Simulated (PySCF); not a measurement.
# [Ta(NCO)4]+ at several levels of theory

Computed with PySCF 2.14.0 (density fitting, no spin-orbit coupling) at the geometry relaxed with BP86:

```xyz
13
[Ta(NCO)4]+ (singlet)
Ta    0.0000    0.0000    0.0000
N     1.1146    1.1146    1.1146
C     1.8288    1.8288    1.8288
O     2.5012    2.5012    2.5012
N    -1.1146   -1.1146    1.1146
C    -1.8288   -1.8288    1.8288
O    -2.5012   -2.5012    2.5012
N     1.1146   -1.1146   -1.1146
C     1.8288   -1.8288   -1.8288
O     2.5012   -2.5012   -2.5012
N    -1.1146    1.1146   -1.1146
C    -1.8288    1.8288   -1.8288
O    -2.5012    2.5012   -2.5012
```

```json
{"level": "BP86", "basis": "Ta def2-SVP with ECP60, N def2-SVP, C def2-SVP, O def2-SVP", "state": "singlet", "HOMO (eV)": "-12.25", "gap (eV)": "3.85", "charge on Ta1 (e)": "1.31", "dipole about the centre of mass (D)": "0.00", "largest force component (eV/Å)": "0.01"}
{"level": "PBE", "basis": "the same", "state": "singlet", "HOMO (eV)": "-12.14", "gap (eV)": "3.85", "charge on Ta1 (e)": "1.30", "dipole about the centre of mass (D)": "0.00", "largest force component (eV/Å)": "0.05"}
{"level": "HF", "basis": "the same", "state": "singlet", "HOMO (eV)": "-16.88", "gap (eV)": "12.46", "charge on Ta1 (e)": "2.16", "dipole about the centre of mass (D)": "0.00", "largest force component (eV/Å)": "3.03"}
{"level": "BLYP", "basis": "the same", "state": "singlet", "HOMO (eV)": "-11.93", "gap (eV)": "3.84", "charge on Ta1 (e)": "1.27", "dipole about the centre of mass (D)": "0.00", "largest force component (eV/Å)": "0.14"}
{"level": "BP86", "basis": "Ta def2-TZVP with ECP60, N def2-TZVP, C def2-TZVP, O def2-TZVP", "state": "singlet", "HOMO (eV)": "-12.30", "gap (eV)": "3.85", "charge on Ta1 (e)": "1.20", "dipole about the centre of mass (D)": "0.00", "largest force component (eV/Å)": "0.24"}
```

Charges are Mulliken's, which hang on the basis. The relaxation used the grid (50, 194), these runs (75, 302) or, all-electron (x2c bases, spin-free X2C Hamiltonian), (99, 590).

Q: What does TPSS with Ta def2-SVP with ECP60, N def2-SVP, C def2-SVP, O def2-SVP give here?

A: state singlet, HOMO (eV) -12.20, gap (eV) 3.97, charge on Ta1 (e) 1.45, dipole about the centre of mass (D) 0.00, largest force component (eV/Å) 0.20. Time: 19 s on 4 threads of Arm Neoverse V2, with other jobs on the host, from an already converged density.

In the first row's basis the gap widens with exact exchange: 3.8 to 4.0 eV for BLYP, BP86, PBE, TPSS (none); 12.5 eV for Hartree–Fock (rising or full at long range).

No other spin state of this charge was computed.
